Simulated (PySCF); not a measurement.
## Finite-field polarisability of Ag²⁺ (silver, charge +2)

[Kr] 4d9, 2D determinant. Computed with PySCF 2.14 in aug-cc-pVDZ-PP with ECP28MDF, with a scalar-relativistic core potential. Frozen: 4s2 4p6. Energy changes in a uniform field (μhartree):

| axis | F (au) | HF | MP2 | CCSD | CCSD(T) |
| --- | --- | --- | --- | --- | --- |
| x | 0.0064 | -101.460 | -105.489 | -104.880 | -105.552 |
| x | 0.0128 | -406.557 | -423.620 | -421.136 | -423.913 |
| z | 0.0061 | -99.406 | -103.933 | -103.280 | -104.059 |
| z | 0.0122 | -397.694 | -415.819 | -413.204 | -416.323 |

By symmetry the remaining axis equals x.

Derive α along x at CCSD(T) from the two fields.

With ΔE = −αF²/2 − γF⁴/24, α = −(16 ΔE(F) − ΔE(2F))/(6F²) = 5.147 bohr³.

And the mean polarisability at each level?

The components xx, yy, zz at CCSD(T) are 5.147, 5.147, 5.593, the third axis being equal by symmetry to one of the two computed. Means: HF 5.082, MP2 5.291, CCSD 5.260, CCSD(T) 5.296 bohr³.

A double-zeta set is small for polarisabilities.
